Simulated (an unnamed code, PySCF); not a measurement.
A series of C-H bond dissociation energy values:

A. CC(C)CCO → C[C](C)CCO + H atom
B. C/C=C\CCC -> C[CH]C/C=C\C + H atom
C. CO[SiH3] [methoxysilane] -> [CH2]O[SiH3] + H atom
D. C1CCC1 → [CH]1CCC1 + H atom
E. CSB(C)C → [CH2]B(C)SC + H atom

Quantity: bond dissociation energy (enthalpy at 298 K, with B3LYP-D3(BJ) rigid-rotor harmonic-oscillator terms), kcal/mol. Geometries: B3LYP-D3(BJ)/def2-TZVP minima from the unnamed code, one conformer each, not searched for the lowest. Frequencies are from the unnamed code or PySCF. Correlated levels leave the core frozen unless marked. UHF or UKS for open shells. No spin-orbit coupling. Non-relativistic. CBS(X,Y): correlation extrapolated as X^-3; Hartree-Fock from the larger set. [CCSD(T)-MP2]/basis is that difference in the basis named.

|  | BHLYP/def2-TZVPD (unnamed code) | r2SCANh-D4/def2-TZVPD (unnamed code + dftd4) | MP2/cc-pV(D+d)Z (unnamed code) | RI-MP2/CBS(cc-pV(T+d)Z,cc-pV(Q+d)Z)+[CCSD(T)-MP2]/cc-pV(D+d)Z (unnamed code) |
|---|---|---|---|---|
| A | 91.7 | 89.4 | 92.7 | 97.9 |
| B | 95.3 | 92.4 | 94.8 | 100.0 |
| C | 93.4 | 91.4 | 91.8 | 98.2 |
| D | 95.4 | 93.2 | 96.0 | 100.9 |
| E | 92.0 | 90.8 | 91.5 | 96.9 |
